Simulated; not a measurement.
Results of a calculation; reference values are marked as such.
All-electron atom: N IV in [He] 2s2. Level of theory: scalar-relativistic Kohn-Sham, PBEsol, spin-polarised, spherical densities, finite nucleus; Fermi nuclear charge, rms radius 2.5582 fm (a radial shooting solver on a logarithmic mesh with Libxc functionals).

Local quantities along the radius. ELF = 1/(1 + alpha^2) is the electron localisation function; alpha = (tau - tau_W)/tau_unif compares the Pauli kinetic energy density with that of the uniform gas (summed over spins). tau is taken from the large components.

```
   r/bohr * ELF (the largest magnitude, 1, reaches the edge; | marks zero)
  0.01442 |                                                      *
  0.01587 |                                                      *
  0.01761 |                                                      *
  0.01939 |                                                      *
  0.02151 |                                                      *
  0.02368 |                                                      *
  0.02628 |                                                      *
  0.02892 |                                                      *
  0.03184 |                                                      *
  0.03533 |                                                      *
  0.03889 |                                                      *
  0.04315 |                                                      *
   0.0475 |                                                      *
   0.0527 |                                                      *
  0.05801 |                                                      *
  0.06386 |                                                      *
  0.07085 |                                                      *
  0.07799 |                                                      *
  0.08654 |                                                      *
  0.09526 |                                                      *
   0.1057 |                                                      *
   0.1164 |                                                      *
   0.1281 |                                                      *
   0.1421 |                                                      *
   0.1564 |                                                      *
   0.1736 |                                                      *
   0.1911 |                                                      *
    0.212 |                                                      *
   0.2334 |                                                      *
   0.2569 |                                                     *
    0.285 |                                                  *
   0.3138 |                                           *
   0.3482 |                         *
   0.3832 |          *
   0.4252 |   *
   0.4681 | *
   0.5152 | *
   0.5717 |  *
   0.6293 |        *
   0.6983 |                         *
   0.7686 |                                            *
   0.8529 |                                                    *
   0.9388 |                                                      *
    1.033 |                                                      *
    1.147 |                                                      *
    1.262 |                                                      *
    1.401 |                                                      *
    1.542 |                                                      *
    1.711 |                                                      *
    1.883 |                                                      *
    2.073 |                                                      *
      2.3 |                                                      *
    2.532 |                                                      *
    2.809 |                                                      *
    3.092 |                                                      *
    3.431 |                                                      *
    3.777 |                                                      *
```

On this mesh the ELF has minima near r = 0.52 bohr, which separate the shells.

Cost: the calculation behind this took 0.08 s on one thread of Arm Neoverse N1. The host was shared with other jobs, which can slow a run.
